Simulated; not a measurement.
Tm+, 68 electrons, occupied as [Xe] 4f13 6s1. Method: scalar-relativistic Kohn-Sham, BLYP, spin-polarised, spherical densities, finite nucleus; open shells are filled with parallel spins first (spin-orbit coupling, left out, can overturn this in heavy ions); Fermi nuclear charge, rms radius 5.2256 fm; computed with a radial shooting solver on a logarithmic mesh with Libxc functionals.

Radial electron density D(r) = 4 pi r^2 rho(r):

r (bohr),D(r) (e/bohr),spin D(r)
0.001343,8.995,0.000404
0.001564,11.34,0.000507
0.001821,14.24,0.000633
0.002119,17.76,0.000785
0.002487,22.25,0.000975
0.002896,27.33,0.00119
0.003371,33.27,0.00142
0.003924,40.06,0.00169
0.004568,47.63,0.00196
0.005318,55.83,0.00224
0.006241,64.80,0.00250
0.007266,73.19,0.00268
0.008459,80.87,0.00276
0.009847,87.17,0.00268
0.01146,91.45,0.00242
0.01345,93.23,0.00193
0.01566,92.28,0.00128
0.01823,89.27,0.000553
0.02123,85.49,-0.0000665
0.02471,82.80,-0.000332
0.029,83.40,0.0000551
0.03376,88.74,0.00121
0.0393,98.59,0.00299
0.04575,110.7,0.00487
0.05326,120.8,0.00602
0.0625,124.7,0.00567
0.07276,119.7,0.00412
0.08471,108.7,0.00356
0.09861,98.07,0.00836
0.1148,94.73,0.0244
0.1336,100.6,0.0575
0.1568,109.9,0.117
0.1826,110.9,0.205
0.2126,97.98,0.336
0.2474,76.06,0.521
0.2881,57.72,0.761
0.338,52.36,1.04
0.3935,57.87,1.25
0.4581,62.70,1.36
0.5334,58.77,1.34
0.6209,46.93,1.22
0.7286,32.84,1.04
0.8483,23.00,0.857
0.9875,17.27,0.647
1.15,13.72,0.426
1.338,10.62,0.233
1.571,7.324,0.120
1.828,4.560,0.121
2.129,2.567,0.204
2.478,1.392,0.309
2.885,0.8033,0.374
3.358,0.5151,0.367
3.941,0.3287,0.286
4.588,0.1924,0.180
5.341,0.09354,0.0902
6.218,0.03608,0.0352
7.239,0.01066,0.0105
8.495,0.002125,0.00210
9.889,0.0003213,0.000318

D(r) has 4 maxima, at r = 0.0137, 0.0615, 0.171, 0.466 bohr, and minima at 0.0263, 0.112, 0.330 bohr, inside which lie 1.93, 11.11, 29.65 electrons.

The calculation behind this took 0.23 s on one thread (processor not recorded).
